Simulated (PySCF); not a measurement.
HCl3HfO, triplet, at a GFN2-xTB geometry (such geometries of metal compounds can be far from the true shape) (an excited state: Hf(IV) is d0, so the ground state is a closed-shell singlet) (core potentials on Hf).

Input for PySCF:
```python
from pyscf import gto, scf, dft

mol = gto.Mole()
mol.atom = '''
    Hf   -0.253917    0.023804   -0.007038
    Cl    2.053705   -0.284852   -0.145681
    Cl    0.784120    0.821689    1.986196
    Cl   -0.681395   -0.857582   -2.040981
    O    -1.963154    0.438220    0.503379
    H    -2.672031    0.233031   -0.112376
'''
mol.basis = 'def2-svp'
mol.ecp = {'Hf': 'def2-svp'}
mol.charge = 0
mol.spin = 2
mol.verbose = 4
mol.build()

mf = dft.UKS(mol)
mf.xc = 'blyp'
mf.disp = 'd3zero'
mf = mf.density_fit(auxbasis='def2-universal-jkfit')
mf.kernel()
```

Problem. Predict the nuclear repulsion energy from DF-BLYP-D3ZERO/def2-SVP (PySCF).

Solution. 379.3427 Eh

Problem. What Mulliken (on the basis functions themselves) charges in atom order does DF-BLYP-D3ZERO/def2-SVP give?

Solution. Hf1 0.42, Cl2 -0.08, Cl3 -0.09, Cl4 -0.19, O5 -0.28, H6 0.21

Problem. Estimate the <S^2> that DF-BLYP-D3ZERO/def2-SVP returns for this input.

Solution. 2.002

Problem. Give the number of basis functions at the level DF-BLYP-D3ZERO/def2-SVP.

Solution. 105

Problem. Give the total energy at the level DF-BLYP-D3ZERO/def2-SVP.

Solution. -1504.030809 Ha

Problem. Estimate the dipole moment that DF-BLYP-D3ZERO/def2-SVP returns for this input.

Solution. 0.56 D

These values belong to the state on which the SCF converged, which isn't shown to be the lowest triplet.
